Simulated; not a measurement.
**Nudged elastic band run: ClF$_{3}$H$_{2}$OZr**

Input:

```yaml
crystal:
  periodic: [false, false, false]
  atoms:
    - { symbol: Zr, position_ang: [-0.029595, -0.031102, 0.028217] }
    - { symbol: F, position_ang: [-0.173668, 0.280052, 1.911131] }
    - { symbol: F, position_ang: [1.716924, 0.129832, -0.689452] }
    - { symbol: F, position_ang: [-0.836755, 1.566874, -0.590245] }
    - { symbol: Cl, position_ang: [-1.401577, -1.640674, -1.086608] }
    - { symbol: O, position_ang: [0.763623, -1.983339, 1.053384] }
    - { symbol: H, position_ang: [0.578963, -2.865471, 0.729718] }
    - { symbol: H, position_ang: [0.778284, -1.999673, 2.011655] }
basis:
  gaussian: { orbitals: def2-SVP }
hamiltonian:
  xc: { name: BHLYP }
  dispersion: d4
neb:
  order_check: false
  images: 7
  f_tol: 0.05
  max_iterations: 60
  final_atoms:
    - { symbol: Zr, position_ang: [0.02728119, -0.43479967, -0.18681338] }
    - { symbol: F, position_ang: [0.9010233, 0.05021381, 1.97329737] }
    - { symbol: F, position_ang: [1.66890579, 0.28237827, -0.80214995] }
    - { symbol: F, position_ang: [-1.2814981, 0.85584972, 0.2709563] }
    - { symbol: Cl, position_ang: [-0.87246172, -1.50618324, -2.0838154] }
    - { symbol: O, position_ang: [0.17782182, -1.98648547, 1.04110745] }
    - { symbol: H, position_ang: [0.00050161, -2.92266827, 1.04192963] }
    - { symbol: H, position_ang: [0.77462512, -0.88180616, 2.11328797] }
  initial_path:
    images:
      - { positions_ang: [[-0.029595, -0.031102, 0.028217], [-0.173668, 0.280052, 1.911131], [1.716924, 0.129832, -0.689452], [-0.836755, 1.566874, -0.590245], [-1.401577, -1.640674, -1.086608], [0.763623, -1.983339, 1.053384], [0.578963, -2.865471, 0.729718], [0.778284, -1.999673, 2.011655]] }
      - { positions_ang: [[-0.0205237, -0.02110627, 0.02488578], [-0.13431622, 0.20053104, 2.01942493], [1.75773924, 0.10137423, -0.67358178], [-0.85615616, 1.58530381, -0.59788048], [-1.34574562, -1.73705102, -1.0342506], [0.79141011, -2.00691468, 0.97226595], [0.49425314, -2.85316048, 0.66256905], [0.70953821, -1.81247763, 1.99436715]] }
      - { positions_ang: [[-0.01145239, -0.01111054, 0.02155456], [-0.09496444, 0.12101008, 2.12771886], [1.79855447, 0.07291646, -0.65771157], [-0.87555733, 1.60373361, -0.60551595], [-1.28991424, -1.83342803, -0.9818932], [0.81919722, -2.03049037, 0.8911479], [0.40954328, -2.84084996, 0.5954201], [0.64079243, -1.62528225, 1.9770793]] }
      - { positions_ang: [[-0.00238109, -0.00111481, 0.01822334], [-0.05561266, 0.04148912, 2.2360128], [1.83936971, 0.04445868, -0.64184135], [-0.89495849, 1.62216342, -0.61315143], [-1.23408286, -1.92980505, -0.9295358], [0.84698434, -2.05406605, 0.81002985], [0.32483342, -2.82853943, 0.52827115], [0.57204664, -1.43808688, 1.95979145]] }
      - { positions_ang: [[0.00669021, 0.00888091, 0.01489211], [-0.01626088, -0.03803184, 2.34430673], [1.88018494, 0.01600091, -0.62597114], [-0.91435966, 1.64059322, -0.6207869], [-1.17825147, -2.02618206, -0.87717841], [0.87477145, -2.07764173, 0.7289118], [0.24012356, -2.81622891, 0.4611222], [0.50330086, -1.2508915, 1.9425036]] }
      - { positions_ang: [[0.01183796, -0.10203923, -0.03553426], [0.21306016, -0.01597042, 2.25155439], [1.82736515, 0.08259525, -0.67001584], [-1.00614427, 1.44440735, -0.3978511], [-1.10180404, -1.89618236, -1.17883765], [0.70053404, -2.05485267, 0.80696072], [0.18021807, -2.84283875, 0.60632406], [0.57113192, -1.15862017, 1.98519969]] }
      - { positions_ang: [[0.0169857, -0.21295938, -0.08596063], [0.44238121, 0.00609099, 2.15880205], [1.77454537, 0.14918959, -0.71406055], [-1.09792888, 1.24822147, -0.1749153], [-1.0253566, -1.76618265, -1.4804969], [0.52629663, -2.0320636, 0.88500963], [0.12031258, -2.86944859, 0.75152592], [0.63896299, -1.06634883, 2.02789579]] }
      - { positions_ang: [[0.02213344, -0.32387953, -0.136387], [0.67170225, 0.0281524, 2.06604971], [1.72172558, 0.21578393, -0.75810525], [-1.18971349, 1.05203559, 0.0480205], [-0.94890916, -1.63618294, -1.78215615], [0.35205922, -2.00927454, 0.96305854], [0.0604071, -2.89605843, 0.89672778], [0.70679405, -0.97407749, 2.07059188]] }
      - { positions_ang: [[0.02728119, -0.43479967, -0.18681338], [0.9010233, 0.05021381, 1.97329737], [1.66890579, 0.28237827, -0.80214995], [-1.2814981, 0.85584972, 0.2709563], [-0.87246172, -1.50618324, -2.0838154], [0.17782182, -1.98648547, 1.04110745], [0.00050161, -2.92266827, 1.04192963], [0.77462512, -0.88180616, 2.11328797]] }
```

Run as:

```bash
$ dft run input.yaml --threads 2 --pin off --max-ram 3072MiB --backend cpu --events-out ev --progress --plain --runs-dir out
```

Output, in part (warnings, iteration lines, the closing report on the highest movable image, with atoms numbered from 0):

```
NEB end point (image 0): max|allowed force component| = 2.095e-2 eV/Å (the criterion of neb.relax_end_points is 1.000e-2)
NEB end point (image 8): max|allowed force component| = 1.579e-2 eV/Å (the criterion of neb.relax_end_points is 1.000e-2)
NEB iter   1: max|band force component| = 5.017e0 eV/Å  barrier→ = 4.4124 eV  barrier← = 3.5488 eV  Δτ_max = 0.2000 Å  (270 SCF iters)
NEB iter   2: max|band force component| = 2.797e0 eV/Å  barrier→ = 1.7239 eV  barrier← = 0.8603 eV  Δτ_max = 0.1986 Å  (253 SCF iters)
NEB iter   3: max|band force component| = 6.943e0 eV/Å  barrier→ = 1.0808 eV  barrier← = 0.2172 eV  Δτ_max = 0.1000 Å  (243 SCF iters)
NEB iter   4: max|band force component| = 1.498e0 eV/Å  barrier→ = 1.0181 eV  barrier← = 0.1545 eV  Δτ_max = 0.1985 Å  (228 SCF iters)
NEB iter   5: max|band force component| = 3.908e0 eV/Å  barrier→ = 1.0169 eV  barrier← = 0.1533 eV  Δτ_max = 0.0983 Å  (233 SCF iters)
NEB iter   6: max|band force component| = 1.312e0 eV/Å  barrier→ = 1.0051 eV  barrier← = 0.1415 eV  Δτ_max = 0.1963 Å  (227 SCF iters)
NEB iter   7: max|band force component| = 7.164e-1 eV/Å  barrier→ = 0.9991 eV  barrier← = 0.1355 eV  Δτ_max = 0.1969 Å  (225 SCF iters)
NEB iter   8: max|band force component| = 4.873e-1 eV/Å  barrier→ = 0.9777 eV  barrier← = 0.1141 eV  CI = image 6  Δτ_max = 0.1166 Å  (223 SCF iters)
NEB iter   9: max|band force component| = 3.581e-1 eV/Å  barrier→ = 0.9889 eV  barrier← = 0.1253 eV  CI = image 6  Δτ_max = 0.1112 Å  (230 SCF iters)
NEB iter  10: max|band force component| = 5.755e-1 eV/Å  barrier→ = 0.9706 eV  barrier← = 0.1069 eV  CI = image 6  Δτ_max = 0.0577 Å  (228 SCF iters)
NEB iter  11: max|band force component| = 3.598e-1 eV/Å  barrier→ = 0.9601 eV  barrier← = 0.0964 eV  CI = image 6  Δτ_max = 0.0564 Å  (231 SCF iters)
NEB iter  12: max|band force component| = 1.584e-1 eV/Å  barrier→ = 0.9524 eV  barrier← = 0.0888 eV  CI = image 6  Δτ_max = 0.1125 Å  (224 SCF iters)
NEB iter  13: max|band force component| = 1.198e-1 eV/Å  barrier→ = 0.9424 eV  barrier← = 0.0788 eV  CI = image 6  Δτ_max = 0.1074 Å  (229 SCF iters)
NEB iter  14: max|band force component| = 1.204e-1 eV/Å  barrier→ = 0.9398 eV  barrier← = 0.0762 eV  CI = image 6  Δτ_max = 0.0378 Å  (228 SCF iters)
NEB iter  15: max|band force component| = 1.163e-1 eV/Å  barrier→ = 0.9393 eV  barrier← = 0.0757 eV  CI = image 6  Δτ_max = 0.0290 Å  (228 SCF iters)
NEB iter  16: max|band force component| = 8.138e-2 eV/Å  barrier→ = 0.9391 eV  barrier← = 0.0755 eV  CI = image 6  Δτ_max = 0.0088 Å  (206 SCF iters)
NEB iter  17: max|band force component| = 5.926e-2 eV/Å  barrier→ = 0.9391 eV  barrier← = 0.0755 eV  CI = image 6  Δτ_max = 0.0065 Å  (173 SCF iters)
NEB iter  18: max|band force component| = 1.531e-2 eV/Å  barrier→ = 0.9391 eV  barrier← = 0.0755 eV  CI = image 6  Δτ_max = 0.0000 Å  (379 SCF iters)
Total energy: -24024.08419266 eV, -882.8688099710 hartree
Atom 0 at     0.082649    -0.326784    -0.138259 Å, force     0.001059     0.001841    -0.001055 eV/Å
Atom 1 at     0.856543    -0.031757     1.912309 Å, force     0.000089     0.004720    -0.002522 eV/Å
Atom 2 at     1.675071     0.378085    -0.867968 Å, force    -0.000429    -0.000904     0.000175 eV/Å
Atom 3 at    -1.251277     0.978421     0.148023 Å, force     0.000161    -0.000182     0.000389 eV/Å
Atom 4 at    -0.798063    -1.593983    -1.924735 Å, force    -0.000386    -0.000367    -0.000508 eV/Å
Atom 5 at     0.185065    -1.959596     1.126180 Å, force    -0.000894    -0.000409     0.006086 eV/Å
Atom 6 at     0.005757    -2.893117     1.187528 Å, force     0.000559    -0.000711    -0.004830 eV/Å
Atom 7 at     0.640454    -1.094769     1.924721 Å, force    -0.000160    -0.003988     0.002264 eV/Å
Dipole moment:     0.015880    -0.633955     0.431574 e Å
```

It converged. A vibrational analysis at the climbing image gives one clearly imaginary mode, 611i cm⁻¹: a first-order saddle point. The orbitals stay closed-shell, which can raise the energy where a bond breaks towards radicals; this wasn't checked here.

Final band (atoms are numbered from 1 in the order of the input):

```
image  path coordinate (Å)  energy (kJ/mol)  O6–H8 (Å)  F2–H8 (Å)
    0                 0.00              0.0       0.96       2.47
    1                 0.51              2.4       0.96       2.43
    2                 1.02              7.0       0.96       2.39
    3                 1.54             10.3       0.96       2.34
    4                 2.05             14.4       0.96       2.09
    5                 2.56             38.2       0.99       1.63
    6                 3.07             90.6       1.26       1.08
    7                 3.31             85.7       1.48       0.98
    8                 3.56             83.3       1.65       0.95
```

The run took 4.9 min on 2 threads of Intel(R) Xeon(R) 6975P-C (Granite Rapids), with other jobs on the host, peak memory 0.31 GiB.
